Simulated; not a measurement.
Results of a calculation; reference values are marked as such.
All-electron atom: No4+ in [Rn] 5f12. Level of theory: Dirac Kohn-Sham, PBE, spin-unpolarised, spherical densities, point nucleus; open shells fill j = l - 1/2 first (a radial shooting solver on a logarithmic mesh with Libxc functionals).

Unscreened Slater integrals over Kohn-Sham orbitals (cm^-1). Large and small components are both included.

integral,value
"F0(5f7/2,5f7/2)",201200
"F2(5f7/2,5f7/2)",100460
"F4(5f7/2,5f7/2)",65882
"F6(5f7/2,5f7/2)",48494
"F0(5f7/2,5f5/2)",203860
"F2(5f7/2,5f5/2)",101810
"F4(5f7/2,5f5/2)",66798
"G2(5f7/2,5f5/2)",101610
"G4(5f7/2,5f5/2)",66694
"G6(5f7/2,5f5/2)",49112
"F0(5f7/2,6p3/2)",149280
"F2(5f7/2,6p3/2)",62376
"G2(5f7/2,6p3/2)",35959
"G4(5f7/2,6p3/2)",27324
"F0(5f7/2,6p1/2)",168750
"G4(5f7/2,6p1/2)",40275
"F0(5f5/2,5f5/2)",206620
"F2(5f5/2,5f5/2)",103300
"F4(5f5/2,5f5/2)",67835
"F0(5f5/2,6p3/2)",150200
"F2(5f5/2,6p3/2)",61552
"G2(5f5/2,6p3/2)",34067
"G4(5f5/2,6p3/2)",26107
"F0(5f5/2,6p1/2)",170130
"G2(5f5/2,6p1/2)",53035
"F0(6p3/2,6p3/2)",129150
"F2(6p3/2,6p3/2)",71049
"F0(6p3/2,6p1/2)",138850
"G2(6p3/2,6p1/2)",69075
"F0(6p1/2,6p1/2)",152470

Time and hardware: the run behind this needed 0.24 s (wall time) on one thread (processor not recorded).
